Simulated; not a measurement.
`[GeH3][Al]1[CH2][SiH2]1` and `[CH2]1[AlH][SiH2]1` differ in one atom or group.

PBE0-D4/def2-TZVP geometries, multiplicity 1.

Scalar relativity is left out up to krypton.

```csv
property,`[GeH3][Al]1[CH2][SiH2]1`
LUMO energy (ωB97M-V/def2-TZVPP) / eV,-0.41
HOMO energy (PBE0/def2-TZVPP) / eV,-5.96
HOMO energy (ωB97M-V/def2-TZVPP) / eV,-7.88
LUMO energy (B3LYP/def2-TZVPP) / eV,-2.25
HOMO energy (B3LYP/def2-TZVPP) / eV,-5.79
HOMO energy (PBE/def2-TZVPP) / eV,-5.03
```

What does the change do to each property? (An estimate is asked.)

Computed: 
| property | `[CH2]1[AlH][SiH2]1` | shift |
| --- | --- | --- |
| LUMO energy (ωB97M-V/def2-TZVPP) / eV | -0.20 | 0.21 |
| HOMO energy (PBE0/def2-TZVPP) / eV | -6.03 | -0.07 |
| HOMO energy (ωB97M-V/def2-TZVPP) / eV | -7.98 | -0.10 |
| LUMO energy (B3LYP/def2-TZVPP) / eV | -2.05 | 0.20 |
| HOMO energy (B3LYP/def2-TZVPP) / eV | -5.85 | -0.06 |
| HOMO energy (PBE/def2-TZVPP) / eV | -5.07 | -0.04 |

With PBE0 the HOMO falls by 0.07 eV and the LUMO rises by 0.23 eV, so the gap widens by about 0.30 eV. PBE moves the HOMO by -0.04 eV and ωB97M-V by -0.10 eV.

B3LYP here is the variant with VWN-RPA as its local correlation; programs differ in this.

Wall times of runs on species here (8 to 11 atoms): PBE0-D4/def2-TZVPP single point (2 runs), 2.2 to 4.5 s each on 2 to 4 threads; PBE0-D4/def2-TZVP vibrational analysis, 74 s on 2 threads. The processor was Arm Neoverse V1. The hosts were shared with other jobs. The program was a development build.
